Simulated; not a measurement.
# Ligand exchange: C3H10AlN + C3H8O → C3H9AlO + C3H9N

Gas-phase species: C3H10AlN `C[CH](C)[AlH][NH2]`, singlet; C3H8O (1-propanol) `CCCO`, singlet; C3H9AlO `C[CH](C)[AlH][OH]`, singlet; C3H9N (propylamine) `CCCN`, singlet. The partners trade NH2 for OH: Al–NH2 and C–OH bonds give way to Al–OH and C–NH2.

Shapes, held fixed at every level: PBE0-D4/def2-TZVP. Flexible molecules stand in one conformer, not always the lowest. Programs: an electronic-structure code. Electronic energies: no zero-point or thermal term.

(1) Estimate ΔE of this reaction.

Results:

(1) The highest level, CCSD(T)/CBS estimate, gives ΔE = -53.9 kJ/mol; the levels span -57.4 to -50.7. The column of differences is taken from that level and isn't an error. No measured value is set beside it here. The CBS estimate extrapolates MP2 from def2-TZVPP and def2-QZVPP and adds CCSD(T) − MP2 in the triple-zeta set, cores frozen.

```csv
level,kind,ΔE (kJ/mol),less CCSD(T)/CBS estimate
HF/def2-TZVPP,Hartree–Fock,-50.7,+3.2
B3LYP-D4/def2-TZVPP,global hybrid,-52.0,+1.9
wB97X-V/def2-TZVPP,range-separated hybrid,-51.8,+2.1
B2PLYP/def2-TZVPP,double hybrid,-53.5,+0.4
MP2/def2-TZVPP,perturbation theory,-57.4,-3.5
CCSD(T)/def2-TZVPP,coupled cluster or CI,-53.6,+0.3
CCSD(T)/CBS estimate,coupled cluster or CI,-53.9,0.0
```

Cost: 24 timed runs behind this (inputs of 12 to 15 atoms) needed 3.5 s to 3.3 min of wall time each (median 13 s), on 1 to 4 threads of various AMD EPYC, Arm Neoverse and Intel Xeon processors (where recorded), plus one NVIDIA H100 GPU for 6 of the runs. Some hosts and some GPUs were shared with other jobs. The program was a development build.
